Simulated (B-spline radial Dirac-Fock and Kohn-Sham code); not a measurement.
# Satellites and hypersatellites of the K lines of Rf²⁺

System: Rf²⁺, configuration 1s2 2s2 2p6 3s2 3p6 3d10 4s2 4p6 4d10 4f14 5s2 5p6 5d10 5f14 6s2 6p6 7s2 (predicted ground configuration).

Level of theory: relaxed Dirac-Fock hole states (ΔSCF) with Breit and QED corrections and a finite nucleus; an atomic code on a B-spline grid. Each two-hole energy is an average over J within one jj subconfiguration, not an observable level; in light atoms, where LS coupling holds, the j-resolved values are not observed lines, and for a K spectator the Kα1 hypersatellite is nearly forbidden. Correlation energy is missing from these numbers.

Lines without a spectator: Kα2 (K-L2) 126826.7 eV, Kα1 (K-L3) 133928.0 eV, Kβ3 (K-M2) 149068.4 eV, Kβ1 (K-M3) 150768.5 eV. Shifts in eV with one spectator hole (a dash: not computed, or left out as unreliable):

| spectator hole | Kα2 | Kα1 | Kβ3 | Kβ1 |
| --- | --- | --- | --- | --- |
| K (1s) | +1774.0 | +2078.3 | +2353.9 | +2428.0 |
| L2 (2p1/2) | +272.4 | +422.3 | – | +675.7 |
| L3 (2p3/2) | +118.0 | +161.2 | +352.0 | – |
| M2 (3p1/2) | – | +76.3 | +118.3 | +143.6 |
| M3 (3p3/2) | +21.64 | – | +69.5 | +76.2 |
| M4 (3d3/2) | +5.14 | +4.64 | – | – |
| M5 (3d5/2) | -1.36 | +5.76 | – | – |

Run: 64 s of CPU time on 1 thread of Neoverse-V1 (shared host), peak memory 0.68 GiB.
